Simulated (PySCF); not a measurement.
# NMR data sheet: C$_{7}$H$_{16}$N$_{2}$

* Formula: C7H16N2
* SMILES: C/C=N\N(C)C(C)(C)C
* Point group of the computed structure: C1
* Degrees of unsaturation: 1
* Carbon signals: 5
* Proton signals: 4

Atom-mapped SMILES (the numbers label the heavy atoms): `[CH3:1]/[CH:2]=[N:3]\[N:4]([CH3:5])[C:6]([CH3:7])([CH3:8])[CH3:9]`; H(Xn) means a hydrogen on atom n.

- coordinates at the GFN2-xTB level
- shieldings: GIAO PBE0/pcSseg-1
- code: PySCF 2.14
- non-relativistic, rapidly exchanging positions averaged, a single conformation, gas phase

Scale: 1H (σ = 31.72 ppm) and 13C (σ = 186.93 ppm) against TMS; 15N (σ = 267.73 ppm) vs NH3 (reference shieldings calculated alike).

```tsv
carbon	δC, type	δH (multiplicity)	HMBC from (2–3 bonds)	span of the C tensor (ppm)
C1	19.3, CH3	2.09 (d)	H(C2)	27
C2	116.9, CH	5.87 (q)	H(C1)	138
C5	35.3, CH3	3.21 (s)	–	40
C6	60.3, C	–	H(C5), H(C7)/H(C8)/H(C9)	48
C7/C8/C9	29.5, CH3	1.21 (s)	H(C7)/H(C8)/H(C9)	43
```

Other nuclei:
```
atoms  nucleus                environment  δ (ppm)  σ (ppm)
   N3      15N             imine nitrogen    380.9   -113.2
   N4      15N  nitrogen bonded to O or N    138.4    129.4
```

- Carbon types of the structure: 1 × C, 1 × CH, 5 × CH3, which accounts for all hydrogens.
- δC 116.9: C=N carbon.
- δC 60.3: fully substituted sp3 carbon bonded to N; pulled downfield by the heteroatom.
- δC 35.3: methyl carbon bonded to N; the inductive effect lowers its shielding.
- δC 29.5, 19.3: methyl carbon; a saturated carbon with 1 carbon neighbour and no heteroatom attached.
- δH 3.21: hydrogen on a methyl carbon bonded to N; its carbon carries N, which withdraws density.

Shifts are as computed. Against solution values, carbons near 30 ppm lie about +3 ppm off and those near 130 ppm about +5 ppm. Of 1211 compounds with measured shifts, 218 miss one by over three times the rms of a fit or turn the order of signals round; such compounds aren't used in these exercises. Experimental scales use liquid or dissolved standards, which lie at an offset from isolated NH3 (liquid NH3: subtract about 20 ppm). Unscaled 15N shifts of sp2 nitrogen come out 20 to 40 ppm too high even then. Multiplicities follow the n + 1 count of equivalent neighbours, as no J values were calculated; m marks all less simple cases, F and P coupling included.

Time and hardware: the PBE0/pcSseg-1 NMR shielding run behind this (25 atoms in its input) took 2.3 min of wall time on one thread (processor not recorded).
